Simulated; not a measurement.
The numbers below are computed, except where a source is named.
Excited configurations of the thorium ion Th48+: one electron is placed in a higher orbital outside [Kr] 4d5. The ground configuration is [Kr] 4d6. Level of theory: Dirac Kohn-Sham, PBE, spin-unpolarised, spherical densities, finite nucleus; open shells are shared between the two j in proportion to 2j + 1; Fermi nuclear charge, rms radius 5.7848 fm (a radial shooting solver on a logarithmic mesh with Libxc functionals). Excitation = E - E(ground); binding = E(ion) - E, where the ion is the core of charge +49; n* = 49/sqrt(2 binding) in atomic units. These energies are relativistic, and a one-electron ion of charge +49 with no core already has n* below n in this formula (Dirac formula, point nucleus, mean over j: 4f 3.994, 5s 4.944, 5p 4.966, 6d 5.982, 7s 6.941, 7p 6.963, 7d 6.981). The quantum defect is therefore taken as that value minus n*, so that it holds no relativistic shift of the bare ion. Eigenvalue and <r> are those of j = l + 1/2.

| outer orbital | excitation (eV) | binding (eV) | n* | quantum defect | eigenvalue (eV) | <r> (bohr) |
|---|---|---|---|---|---|---|
| 4f | 297.55 | 2395.1 | 3.693 | 0.301 | -2349.3 | 0.2980 |
| 5s | 794.92 | 1897.8 | 4.149 | 0.795 | -1876.2 | 0.5322 |
| 5p | 936.57 | 1756.1 | 4.313 | 0.653 | -1699.3 | 0.5680 |
| 6d | 1624.4 | 1068.3 | 5.530 | 0.453 | -1052.5 | 0.8858 |
| 7s | 1830.7 | 862.02 | 6.156 | 0.785 | -853.67 | 1.164 |
| 7p | 1875.8 | 816.87 | 6.324 | 0.639 | -797.52 | 1.225 |
| 7d | 1927.0 | 765.71 | 6.532 | 0.449 | -755.02 | 1.255 |

The Delta-SCF ionisation energy is 2692.7 eV (NIST Atomic Spectra Database: 2669 eV, theoretical). Self-interaction in the functional shifts the binding energies and quantum defects, so they are the method's values and not measured ones. Spin polarisation and multiplet splitting are left out, so open shells lie too high by an amount that depends on their filling. Sharing an open shell by 2j + 1 raises it above the true ground level by a part of the spin-orbit splitting, which enters the differences from NIST.

Beside tabulated values, note that spin-unpolarised runs miss the spin-polarisation part of the exchange energy of open shells.

Cost: 9 timed runs behind this needed 0.09 to 0.11 s of wall time each (median 0.1 s), on one thread (processor not recorded).
